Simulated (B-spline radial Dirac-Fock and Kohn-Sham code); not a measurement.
**Diagram lines of Th²⁸⁺**

System: Th²⁸⁺, [Kr] 4d10 4f14 5s2.

Level of theory: multi-electron Dirac-Fock with separately optimised hole states, Breit and Lamb-shift corrections added in first order; a B-spline atomic structure program. A line energy is the difference of two single-hole energies; the list is a selection of electric-dipole transitions between resolved j subshells. Correlation energy is missing from these numbers.

| line | energy (eV) | wavelength (Å) |
| --- | --- | --- |
| Kβ2' | 108743.4 | 0.11402 |
| Kβ2'' | 108535.0 | 0.11423 |
| Kβ1 | 105631.4 | 0.11737 |
| Kβ3 | 104844.3 | 0.11826 |
| Kα1 | 93359.2 | 0.13280 |
| Kα2 | 89963.4 | 0.13782 |
| Lγ3 | 19562.1 | 0.63380 |
| Lγ2 | 19353.8 | 0.64062 |
| Lγ1 | 19033.9 | 0.65139 |
| Lγ5 | 18412.0 | 0.67339 |
| Lβ3 | 16450.1 | 0.75370 |
| Lβ1 | 16223.9 | 0.76421 |

Values without a named source are computed, but for edge energies of neutral atoms, which are taken from tables.
